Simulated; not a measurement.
A set of 12 reactions (hydrolysis), with CCSD(T)/CBS values in kJ/mol:

```json
{"reaction": "`CC(F)C=[Se]` + H₂O → `OC=[Se]` + `CCF`", "ΔE": "17.1"}
{"reaction": "`[F][Nb](=[S])([Cl])[Cl]` + H₂O → `[OH][Nb](=[S])([Cl])[Cl]` + H–F", "ΔE": "15.2"}
{"reaction": "`[SiH3]NBS` + H₂O → `OBS` + `N[SiH3]`", "ΔE": "-1.9"}
{"reaction": "`C[CH2][AlH][AlH][SiH3]` + H₂O → `[OH][AlH][SiH3]` + `C[CH2][AlH2]`", "ΔE": "-130.5"}
{"reaction": "`SC[SiH2]S` + H₂O → `OC[SiH2]S` + H₂S", "ΔE": "61.8"}
{"reaction": "`BC(F)(F)F` + H₂O → `OC(F)(F)F` + BH₃", "ΔE": "14.3"}
{"reaction": "`BCC[SiH2]C` + H₂O → `BCCO` + `C[SiH3]`", "ΔE": "76.9"}
{"reaction": "`C=C=C[CH2][GeH3]` + H₂O → `C=C=CO` + `[CH3][GeH3]`", "ΔE": "48.8"}
{"reaction": "`FC[SiH2][SnH3]` + H₂O → `OCF` + `[SiH3][SnH3]`", "ΔE": "26.4"}
{"reaction": "`CCCCCl` + H₂O → `OCCCCl` + CH₄", "ΔE": "42.9"}
{"reaction": "`F[SiH](F)Br` + H₂O → `O[SiH](F)F` + HBr", "ΔE": "-23.9"}
{"reaction": "`C=C(O)S` + H₂O → `C=C(O)O` + H₂S", "ΔE": "5.0"}
```

Computed with an electronic-structure code on PBE0-D4/def2-TZVP structures; ΔE is electronic, products minus reactants. CCSD(T)/CBS is the MP2 limit (def2-TZVPP, def2-QZVPP) plus CCSD(T) − MP2 in def2-TZVPP, frozen cores. This one scheme is used for every species. DFT in def2-TZVPP. B3LYP here is the variant with VWN-RPA as its local correlation; programs differ in this. Elements past krypton have def2 core potentials. For Br, Ge, Nb, Se, Sn outer-core shells are correlated without core-valence functions, which leaves a few kJ/mol of doubt a bond. Scalar relativity is left out up to krypton. Each species was taken in one conformer, which may not be the lowest.

Problem. Give the mean, mean absolute and largest difference (level minus CCSD(T)/CBS, kJ/mol) for: PBE-D4, r2SCAN-D4, PBE0-D4, B3LYP-D4, B2PLYP, r2SCAN, PBE0, HF/def2-TZVPP, SCS-MP2/def2-TZVPP, HF/def2-QZVPP, MP2/def2-QZVPP, SCS-MP2/def2-QZVPP, HF/CBS(def2), MP2/CBS(def2). (An estimate is asked.)

Solution. Computed: 
```
             level   mean  mean absolute  largest
            PBE-D4   -3.8            9.0    -23.1
         r2SCAN-D4   -8.3            9.7    -21.5
           PBE0-D4   -4.3            7.9    -16.9
          B3LYP-D4   -8.0            8.9    -19.3
            B2PLYP   -9.6           10.5    -17.8
            r2SCAN   -9.3           10.8    -23.0
              PBE0   -7.3           10.4    -21.7
     HF/def2-TZVPP  -19.6           20.6    -30.5
SCS-MP2/def2-TZVPP   -5.7            5.7    -13.8
     HF/def2-QZVPP  -19.2           20.5    -29.7
    MP2/def2-QZVPP    1.5            4.3    -12.3
SCS-MP2/def2-QZVPP   -2.8            2.8    -14.3
      HF/CBS(def2)  -19.1           20.4    -29.6
     MP2/CBS(def2)    3.5            6.1    -11.8
```

The largest T1 diagnostic in the set is 0.022, for `[OH][Nb](=[S])([Cl])[Cl]` (customary mark 0.02).

CCSD(T)/CBS is a level of theory with its own doubt, and the functionals carry their triple-zeta basis error, so these figures describe this set and don't rank the functionals.

Wall times of runs on species here (2 to 16 atoms): PBE-D4/def2-TZVPP single point (36 runs), 0.2 to 3.7 s each on 2 to 4 threads, plus one NVIDIA H100 GPU for one of the runs; B3LYP-D4/def2-TZVPP single point (36 runs), 0.25 to 7.5 s each on 2 to 4 threads, plus one NVIDIA H100 GPU for one of the runs; r2SCAN-D4/def2-TZVPP single point (36 runs), 0.45 to 7.5 s each on 2 to 4 threads, plus one NVIDIA H100 GPU for one of the runs; MP2/def2-QZVPP single point (28 runs), 4.2 to 37 s each on 2 to 4 threads, plus one NVIDIA H100 GPU for one of the runs; PBE0-D4/def2-TZVP relaxation (36 runs), 0.6 to 50 s each on 2 to 4 threads, plus one NVIDIA H100 GPU for one of the runs; PBE0-D4/def2-TZVP vibrational analysis (30 runs), 0.8 s to 3 min each on 2 to 4 threads. They ran on various AMD EPYC, Arm Neoverse and Intel Xeon processors (where recorded). Some hosts and some GPUs were shared, so the times are rough. The program was a development build.
